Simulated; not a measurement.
Ba III, 54 electrons, occupied as [Kr] 4d10 5s2 5p5 6p1 (not the ground configuration). Method: Dirac Kohn-Sham, PBE, spin-unpolarised, spherical densities, finite nucleus; open shells are shared between the two j in proportion to 2j + 1; Fermi nuclear charge, rms radius 4.8378 fm; computed with a radial shooting solver on a logarithmic mesh with Libxc functionals.

Normalised radial functions P(r) = r R(r) (large component), r in bohr:

r,5s1/2,5p3/2
0.001214,0.0369,0.0006
0.00193,0.0540,0.0014
0.003046,0.0764,0.0034
0.004844,0.1039,0.0080
0.007642,0.1304,0.0180
0.01215,0.1423,0.0392
0.01918,0.1129,0.0782
0.0305,0.0111,0.1385
0.04851,-0.1489,0.1943
0.07653,-0.2281,0.1644
0.1217,-0.0220,-0.0417
0.192,0.3137,-0.2789
0.3054,0.1107,-0.1082
0.4819,-0.4722,0.3835
0.7664,-0.0852,0.2062
1.209,0.8279,-0.6070
1.923,0.7484,-0.8097
3.034,0.1944,-0.3292
4.826,0.0118,-0.0397
7.613,0.0001,-0.0009
12.11,0.0000,0.0000

5s1/2: eigenvalue -51.208 eV, 4 radial nodes at r = 0.0316, 0.125, 0.331, 0.797 bohr, <r> = 1.61 bohr, 90 % of the charge inside 2.30 bohr. 5p3/2: eigenvalue -34.960 eV, 3 radial nodes at r = 0.113, 0.338, 0.866 bohr, <r> = 1.87 bohr, 90 % of the charge inside 2.70 bohr.

Cost: the run behind this took 0.19 s on one thread (processor not recorded).
